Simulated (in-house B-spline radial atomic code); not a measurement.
Radial electron density of Bh+, [Rn] 5f14 6d4 7s2. Level of theory: scalar-relativistic (X2C) B3LYP, spin-polarised, spherical fractional occupations, Fermi nucleus of rms radius 5.97332 fm; calculated with an all-electron radial atomic-structure program (B-spline basis).

Caution: exact exchange at fractional occupations of open shells leaves self-interaction of up to several eV.

One-electron X2C: radii and densities carry no picture-change correction, so inner-shell <1/r> comes out high (for 1s by about 2 % at Z = 33, 5 % at 54, 10 % at 75, 30 % at 118) and <r> low.

Columns: r (bohr), 4πr²n(r) (electrons per bohr), bar.

```
0.000187    17.89 ####
0.000236    23.17 #####
0.000297    29.48 ######
0.000374    37.12 #######
0.000471    46.29 #########
0.000593    57.16 ###########
0.000748    70.02 ##############
0.000942    84.73 #################
 0.00119    101.5 ####################
  0.0015    119.6 ########################
 0.00188    137.8 ############################
 0.00237    155.9 ###############################
 0.00299    171.5 ##################################
 0.00377    182.3 ####################################
 0.00475      186 #####################################
 0.00598    181.3 ####################################
 0.00754    168.7 ##################################
  0.0095    152.6 ###############################
   0.012    140.9 ############################
  0.0151    143.2 #############################
   0.019      164 #################################
  0.0239    196.2 #######################################
  0.0301    219.8 ############################################
   0.038    214.7 ###########################################
  0.0479    186.6 #####################################
  0.0603    172.2 ##################################
   0.076    195.1 #######################################
  0.0957    218.3 ############################################
   0.121    190.8 ######################################
   0.152    148.4 ##############################
   0.191    153.6 ###############################
   0.241    165.8 #################################
   0.304    120.9 ########################
   0.383    71.68 ##############
   0.482    64.76 #############
   0.608    62.07 ############
   0.766    44.62 #########
   0.965    28.33 ######
    1.22    17.38 ###
    1.53     9.87 ##
    1.93    5.245 #
    2.43     2.87 #
    3.06    1.417 
    3.86   0.5123 
    4.86   0.1193 
    6.13  0.01524 
    7.72 0.000955 
    9.73 2.457e-05
```

On this grid the curve has 4 maxima, near 0.00475, 0.0301, 0.0957, 0.241 bohr.

The 6d up radial function P(r) = rR(r), positive near the nucleus:

```json
{"r (bohr)": "0.00475", "P": "0.001187"}
{"r (bohr)": "0.00754", "P": "0.003689"}
{"r (bohr)": "0.012", "P": "0.01112"}
{"r (bohr)": "0.019", "P": "0.03081"}
{"r (bohr)": "0.0301", "P": "0.07494"}
{"r (bohr)": "0.0479", "P": "0.1451"}
{"r (bohr)": "0.076", "P": "0.1759"}
{"r (bohr)": "0.121", "P": "0.02523"}
{"r (bohr)": "0.191", "P": "-0.2233"}
{"r (bohr)": "0.304", "P": "-0.06806"}
{"r (bohr)": "0.482", "P": "0.3487"}
{"r (bohr)": "0.766", "P": "0.03987"}
{"r (bohr)": "1.22", "P": "-0.6361"}
{"r (bohr)": "1.93", "P": "-0.7453"}
{"r (bohr)": "3.06", "P": "-0.3983"}
{"r (bohr)": "4.86", "P": "-0.09821"}
{"r (bohr)": "7.72", "P": "-0.007925"}
```

The calculation behind this needed 0.34 s of wall time on one thread (processor not recorded).
